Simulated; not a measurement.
`[CH3][Al]([CH3])[C]#N` + H₂O → `[CH3][Al]([CH3])[OH]` + `C#N` at 400 K and 1 bar (formal hydrolysis of the Al–C bond).

Gas-phase electronic energies from the program, PBE0-D4/def2-TZVP geometries. CCSD(T)/CBS adds triple-zeta CCSD(T) − MP2 to the extrapolated MP2 energy (def2 sets, frozen cores). This one scheme is used for every species. One conformer a species, not always the lowest.

| species | CCSD(T)/CBS energy (Eh) | H − E (kJ/mol) | S (J/(mol·K)) |
| --- | --- | --- | --- |
| `[CH3][Al]([CH3])[C]#N` | -414.50733 | 245.0 | 413.8 |
| H₂O | -76.37941 | 69.8 | 198.6 |
| `[CH3][Al]([CH3])[OH]` | -397.58789 | 257.2 | 400.5 |
| `C#N` | -93.32098 | 56.1 | 211.9 |

H − E and S are ideal-gas, rigid-rotor, harmonic terms from PBE0-D4/def2-TZVP, for one conformer and one mirror image of each species. 1 Eh = 2625.50 kJ/mol, R = 8.31446 J/(mol·K).

Question: By hand: ΔE, ΔH, ΔS and ΔG.

Answer: ΔE = (-397.58789) + (-93.32098) − (-414.50733) − (-76.37941) = -0.02213 Eh = -58.1 kJ/mol. Δ(H − E) = 257.2 + 56.1 − 245.0 − 69.8 = -1.5, so ΔH = -59.6 kJ/mol. ΔS = 400.5 + 211.9 − 413.8 − 198.6 = 0.0 J/(mol·K). ΔG = -59.6 − 400 × (0.0)/1000 = -59.6 kJ/mol.

Question: By hand: the equilibrium constant, and the temperature at which ΔG would vanish if ΔH and ΔS stayed fixed.

Answer: log₁₀ K = −ΔG/(RT ln 10) = 7.8. With ΔH or ΔS at zero there is no such temperature.

The number of gas molecules stays the same, so ΔS is small and ΔH decides. A doubt of 5 kJ/mol in ΔE shifts log₁₀ K by 0.7 here. Other conformers and mirror images would add mixing entropy, several J/(mol·K) or more a flexible species. Modes under 60 cm⁻¹, often nearly free rotors, make the harmonic entropy too high. These are equilibria of isolated gas molecules and say nothing of rates. Largest T1 diagnostic: 0.014 (customary marks: 0.02 for closed shells, 0.045 for open ones).

ΔS is within the doubt of such terms, so its sign, and with it that verdict, could turn.

Wall-clock times of runs on species here (3 to 11 atoms): PBE0-D4/def2-TZVP relaxation (4 runs), 0.8 s to 1.9 min each; PBE0-D4/def2-TZVP vibrational analysis (4 runs), 0.8 s to 4.7 min each. They ran on 2 to 4 threads of Arm Neoverse V1 (where recorded). Some hosts were shared, and the program was a development build.
